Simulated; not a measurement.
A nudged elastic band was laid between two geometries of CH5AlOSi (9 atoms, charge 0, multiplicity 1).

All numbers below come from RKS B3LYP-D4/def2-SVP.

```
movable images  : 9
climbing image  : yes
spring          : 5.0 eV/Å²
optimiser       : quadratic models (default)
start path      : IDPP
force threshold : 0.03 eV/Å
iteration limit : 23
end points      : relaxed
```

Image 0:

```xyz
9
Properties=species:S:1:pos:R:3
C -0.182 1.584 -1.281
Al -0.147 0.049 -0.084
O 1.171 -0.688 0.807
Si -0.073 -1.758 1.335
H 0.536 1.436 -2.105
H 0.123 2.493 -0.735
H -1.178 1.761 -1.715
H 0.148 -3.186 0.949
H -0.309 -1.737 2.812
```

Image 10:

```xyz
9
Properties=species:S:1:pos:R:3
C -0.164 1.655 -1.191
Al -0.128 0.118 0.005
O 1.021 -1.197 0.157
Si -0.055 -1.705 1.403
H 0.726 2.285 -1.021
H -1.060 2.279 -1.051
H -0.136 1.316 -2.240
H -0.682 -3.041 1.160
H 0.567 -1.757 2.762
```

(1) Which bonds break or form, and what moves?

(2) Give the energies along the band, and the barrier.

## Answers

(1) No bond is made or broken. The dihedral H7–C1–Al2–O3 goes from 178 to 57°. The two ends are copies of one structure, up to a mirror image or an exchange of like atoms.

(2) The run converged. The highest image is number 10 of 0 to 10, 0.000 eV above the ends, which have the same energy within 2 meV. The highest image is an end point: on this band no image between the ends rises above it.

```csv
image,path coordinate (Å),energy (eV),dihedral H7–C1–Al2–O3 (°)
0,0.00,0.000,178
1,0.28,0.000,166
2,0.57,0.000,154
3,0.85,0.000,142
4,1.14,0.000,130
5,1.42,0.000,118
6,1.71,0.000,105
7,1.99,0.000,93
8,2.27,0.000,81
9,2.56,0.000,69
10,2.84,0.000,57
```

Time of the run: 5.1 min on 1 thread of Intel(R) Xeon(R) Processor @ 2.50GHz (Skylake/Cascade Lake), with other jobs on the host, peak memory 0.18 GiB.
